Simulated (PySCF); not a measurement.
Al(H)(NHMe)(OH) (CH6AlNO), SMILES C[NH][AlH][OH]. Atoms are numbered in the order given.

```xyz
10

Al    -0.5794    -0.7659     0.0000
H     -1.9535    -1.5513     0.0000
N     -0.5631     1.0043     0.0000
C      0.5796     1.8879     0.0000
H     -1.4443     1.5082     0.0000
H      0.6139     2.5440    -0.8900
H      0.6139     2.5440     0.8900
H      1.5092     1.2986     0.0000
O      0.9447    -1.5333     0.0000
H      1.0997    -2.4776     0.0000
```

Geometry optimised at PBE0-D3(BJ)/def2-SVP. One conformer was computed; it need not be the lowest.

Method: PySCF with r2SCAN/def2-TZVP.

ESP charges are fitted to the potential on shells at 1.4 to 2.0 van der Waals radii. Atomic charges (e):

| atom | Mulliken | meta-Löwdin | ESP fit | IAO | Löwdin |
|---|---|---|---|---|---|
| Al1 | 0.54 | 0.87 | 0.81 | 1.05 | 0.05 |
| H2 | ___ | -0.17 | -0.27 | -0.23 | -0.12 |
| N3 | -0.47 | -0.59 | -0.66 | -0.71 | -0.12 |
| C4 | -0.20 | -0.22 | 0.03 | -0.29 | -0.35 |
| H5 | 0.21 | 0.23 | 0.29 | 0.26 | 0.18 |
| H6 | ___ | 0.10 | 0.03 | 0.13 | 0.10 |
| H7 | ___ | 0.10 | 0.03 | 0.13 | 0.10 |
| H8 | ___ | 0.12 | 0.06 | 0.15 | 0.12 |
| O9 | ___ | -0.79 | -0.70 | -0.84 | -0.14 |
| H10 | ___ | 0.35 | 0.38 | 0.37 | 0.18 |

Q: What belongs in the gaps? (An estimate is asked for; the answer gives what the named calculation found.)

A: 
- H2, Mulliken: -0.12
- H6, Mulliken: 0.10
- H7, Mulliken: 0.10
- H8, Mulliken: 0.13
- O9, Mulliken: -0.59
- H10, Mulliken: 0.31
